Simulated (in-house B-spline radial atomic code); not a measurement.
Inner-shell binding energies (edges) and X-ray emission energies of free atoms and ions, as differences of relaxed hole-state energies with first-order Breit, QED and recoil terms, without correlation or multiplet splittings, in NIST's listed ground configurations. For neutral atoms such line energies lie within some 1 to 5 eV of tabulated X-ray lines (up to 20 eV for the heaviest). L2 = 2p1/2, L3 = 2p3/2, M4 = 3d3/2, M5 = 3d5/2, N7 = 4f7/2. A dash marks a subshell that is part filled or wasn't run, or a line left out. Computed with an all-electron radial atomic-structure program (B-spline basis): Dirac-Hartree-Fock, average of the configuration, finite nuclei.

```tsv
ion	configuration	L3 edge (eV)	M5 edge (eV)	L2-M4 (eV)	M5-N7 (eV)
Au	[Xe] 4f14 5d10 6s1	11926.2	2213.81	11441.7	2125.02
Hg+	[Xe] 4f14 5d10 6s1	12300.2	2312.67	11822.4	2198.18
Tl2+	[Xe] 4f14 5d10 6s1	12682.4	2415.63	12212.6	2272.62
Pb3+	[Xe] 4f14 5d10 6s1	13072.6	2522.38	12612.6	2348.34
Bi4+	[Xe] 4f14 5d10 6s1	13470.4	2632.73	13022.6	2425.36
Po5+	[Xe] 4f14 5d10 6s1	13875.9	2746.56	13443	2503.66
At6+	[Xe] 4f14 5d10 6s1	14288.9	2863.78	13874.1	2583.26
Rn7+	[Xe] 4f14 5d10 6s1	14709.4	2984.32	14316.1	2664.15
```

Run times: 48 timed runs behind this took 1.1 to 3 s of wall time each (median 1.4 s), on one thread (processor not recorded).
